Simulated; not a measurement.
Relaxation of BH2 (intended: SMILES [BH2]; bond B1-H2 stretched by 0.5 A). Method: frozen-core MP2/def2-TZVP, unrestricted.

Input:
```yaml
crystal:
  periodic: [false, false, false]
  atoms:
    - { symbol: B, position_ang: [0.1559, 0.4052, 0.0295] }
    - { symbol: H, position_ang: [-1.3488, -0.2941, -0.0045] }
    - { symbol: H, position_ang: [1.1929, -0.111, -0.025] }
basis:
  gaussian: { orbitals: def2-TZVP }
correlation:
  method: mp2
scf:
  omitted_lower_state_checks: [cluster_reference, increment]
magnetization:
  spin_polarized: true
  initial_magnetization: 1
relax:
  f_tol: 0.004
  max_steps: 150
  escape_saddle: false
```

Output:

```
[...]
these checks for a lower state are left out or cut short: cluster_reference, increment
integrals: 0.00 GiB planned
320 factors; integrals over basis functions are off by at most 4.2e-4 eV
mean field: 0.06 GiB planned
mean field evaluation 1: about -698.5591 eV, gradient 7.4e0 eV
mean field evaluation 2: about -698.5594 eV, gradient 7.4e0 eV
mean field evaluation 4: about -699.4731 eV, gradient 1.0e0 eV
mean field evaluation 8: about -699.5025 eV, gradient 9.0e-3 eV
mean field evaluation 16: about -699.4948 eV, gradient 5.4e-1 eV
mean field -699.50255093 eV, -25.7062446066 hartree, gradient 2.6e-6 eV, S^2 0.753918; 2 other end points of the search recorded, 0 dependent functions left out
1 core orbitals not correlated
reference -699.50255093 eV, -25.7062446066 hartree; 3, 2 occupied and 39, 40 virtual orbitals, 320 factors
densities: 0.05 GiB planned
second order -2.14631280 eV of doubles, -0.00000000 eV of singles
the calculation of the forces begins
relax step   1: F+E_penalty+E_count = -701.64886373 eV  Δ(F+E_penalty+E_count) = +0.000e0 eV  max|allowed force component| = 4.490e0 eV/Å  Δτ_max = 0.0000 Å  (60 SCF iters, accepted)
these checks for a lower state are left out or cut short: starts, cluster_reference, orbital_swaps, neighbouring_geometries, increment
integrals: 0.00 GiB planned
320 factors; integrals over basis functions are off by at most 9.4e-4 eV
mean field: 0.06 GiB planned
mean field -700.77163491 eV, -25.7528825827 hartree, gradient 8.7e-6 eV, S^2 0.753959; 0 other end points of the search recorded, 0 dependent functions left out
1 core orbitals not correlated
reference -700.77163491 eV, -25.7528825827 hartree; 3, 2 occupied and 39, 40 virtual orbitals, 320 factors
densities: 0.05 GiB planned
second order -2.12220046 eV of doubles, -0.00000000 eV of singles
the calculation of the forces begins
relax step   2: F+E_penalty+E_count = -702.89383536 eV  Δ(F+E_penalty+E_count) = -1.245e0 eV  max|allowed force component| = 2.326e0 eV/Å  Δτ_max = 0.1949 Å  (31 SCF iters, accepted)
these checks for a lower state are left out or cut short: starts, cluster_reference, orbital_swaps, neighbouring_geometries, increment
integrals: 0.00 GiB planned
322 factors; integrals over basis functions are off by at most 4.2e-4 eV
mean field: 0.06 GiB planned
mean field evaluation 32: about -700.4185 eV, gradient 6.6e0 eV
mean field -700.68334354 eV, -25.7496379347 hartree, gradient 2.4e-6 eV, S^2 0.753607; 0 other end points of the search recorded, 0 dependent functions left out
1 core orbitals not correlated
reference -700.68334354 eV, -25.7496379347 hartree; 3, 2 occupied and 39, 40 virtual orbitals, 322 factors
densities: 0.05 GiB planned
second order -2.10101381 eV of doubles, -0.00000000 eV of singles
the calculation of the forces begins
relax step   3: F+E_penalty+E_count = -702.78435735 eV  Δ(F+E_penalty+E_count) = +1.095e-1 eV  max|allowed force component| = 4.295e0 eV/Å  Δτ_max = 0.1954 Å  (33 SCF iters, rejected (line search))
these checks for a lower state are left out or cut short: starts, cluster_reference, orbital_swaps, neighbouring_geometries, increment
integrals: 0.00 GiB planned
322 factors; integrals over basis functions are off by at most 4.5e-4 eV
mean field: 0.06 GiB planned
mean field -700.97693552 eV, -25.7604272411 hartree, gradient 9.1e-7 eV, S^2 0.753682; 0 other end points of the search recorded, 0 dependent functions left out
1 core orbitals not correlated
reference -700.97693552 eV, -25.7604272411 hartree; 3, 2 occupied and 39, 40 virtual orbitals, 322 factors
densities: 0.05 GiB planned
second order -2.10938294 eV of doubles, -0.00000000 eV of singles
the calculation of the forces begins
relax step   4: F+E_penalty+E_count = -703.08631846 eV  Δ(F+E_penalty+E_count) = -1.925e-1 eV  max|allowed force component| = 1.589e-1 eV/Å  Δτ_max = 0.0968 Å  (29 SCF iters, accepted)
these checks for a lower state are left out or cut short: starts, cluster_reference, orbital_swaps, neighbouring_geometries, increment
integrals: 0.00 GiB planned
322 factors; integrals over basis functions are off by at most 4.4e-4 eV
mean field: 0.06 GiB planned
mean field -700.97957237 eV, -25.7605241436 hartree, gradient 2.3e-6 eV, S^2 0.753608; 0 other end points of the search recorded, 0 dependent functions left out
1 core orbitals not correlated
reference -700.97957237 eV, -25.7605241436 hartree; 3, 2 occupied and 39, 40 virtual orbitals, 322 factors
densities: 0.05 GiB planned
second order -2.10789221 eV of doubles, -0.00000000 eV of singles
the calculation of the forces begins
relax step   5: F+E_penalty+E_count = -703.08746458 eV  Δ(F+E_penalty+E_count) = -1.146e-3 eV  max|allowed force component| = 2.392e-2 eV/Å  Δτ_max = 0.0097 Å  (29 SCF iters, accepted)
these checks for a lower state are left out or cut short: starts, cluster_reference, orbital_swaps, neighbouring_geometries, increment
integrals: 0.00 GiB planned
322 factors; integrals over basis functions are off by at most 4.4e-4 eV
mean field: 0.06 GiB planned
mean field evaluation 64: about -700.9796 eV, gradient 3.4e-2 eV
mean field -700.97964697 eV, -25.7605268852 hartree, gradient 1.4e-6 eV, S^2 0.753598; 0 other end points of the search recorded, 0 dependent functions left out
1 core orbitals not correlated
reference -700.97964697 eV, -25.7605268852 hartree; 3, 2 occupied and 39, 40 virtual orbitals, 322 factors
densities: 0.05 GiB planned
second order -2.10784161 eV of doubles, -0.00000000 eV of singles
the calculation of the forces begins
relax step   6: F+E_penalty+E_count = -703.08748858 eV  Δ(F+E_penalty+E_count) = -2.400e-5 eV  max|allowed force component| = 3.752e-3 eV/Å  Δτ_max = 0.0011 Å  (24 SCF iters, accepted)
these checks for a lower state are left out or cut short: cluster_reference, increment
integrals: 0.00 GiB planned
322 factors; integrals over basis functions are off by at most 4.4e-4 eV
mean field: 0.06 GiB planned
mean field -700.97964697 eV, -25.7605268852 hartree, gradient 1.4e-6 eV, S^2 0.753598; 3 other end points of the search recorded, 0 dependent functions left out
1 core orbitals not correlated
reference -700.97964697 eV, -25.7605268852 hartree; 3, 2 occupied and 39, 40 virtual orbitals, 322 factors
densities: 0.05 GiB planned
second order -2.10784161 eV of doubles, -0.00000000 eV of singles
the calculation of the forces begins
Total energy: -703.08748858 eV, -25.8379886357 hartree
Atom 0 at    -0.014100     0.340382     0.026767 Å, force    -0.001891     0.003752     0.000319 eV/Å
Atom 1 at    -1.061411    -0.215366    -0.002287 Å, force    -0.000105    -0.001506    -0.000116 eV/Å
Atom 2 at     1.075511    -0.124917    -0.024480 Å, force     0.001996    -0.002246    -0.000203 eV/Å
Dipole moment:     0.004254    -0.102146    -0.008033 e Å
Checks for a lower state left out: cluster_reference, increment
```

Vibrations at the relaxed geometry, end of the output:

```
mean field: 0.06 GiB planned
mean field -700.97973069 eV, -25.7605299618 hartree, gradient 1.1e-6 eV, S^2 0.753595; 0 other end points of the search recorded, 0 dependent functions left out
1 core orbitals not correlated
reference -700.97973069 eV, -25.7605299618 hartree; 3, 2 occupied and 39, 40 virtual orbitals, 320 factors
densities: 0.05 GiB planned
second order -2.10771966 eV of doubles, -0.00000000 eV of singles
the calculation of the forces begins
Total energy: -703.08748842 eV, -25.8379886297 hartree
Atom 0 at    -0.014100     0.340382     0.026766 Å, force    -0.001892     0.003751     0.000319 eV/Å
Atom 1 at    -1.061411    -0.215366    -0.002287 Å, force    -0.000103    -0.001505    -0.000116 eV/Å
Atom 2 at     1.075511    -0.124917    -0.024480 Å, force     0.001996    -0.002246    -0.000203 eV/Å
Dipole moment:     0.004254    -0.102146    -0.008033 e Å
Vibrations: 1035.82 2649.74 2818.21 cm⁻¹, zero-point energy 0.403182 eV
Checks for a lower state left out: cluster_reference, increment
```

Outcome: the intended bonds are there; minimum. <S²> of the reference = 0.75. Bonds are judged by distance (1.2 times the sum of covalent radii, 1.32 for bridging hydrogen, 1.5 where pieces are held stiffly; atoms across a flat four-ring of two O, N, S or halogen bridges, and doubly bridged s-block atoms, are not joined).
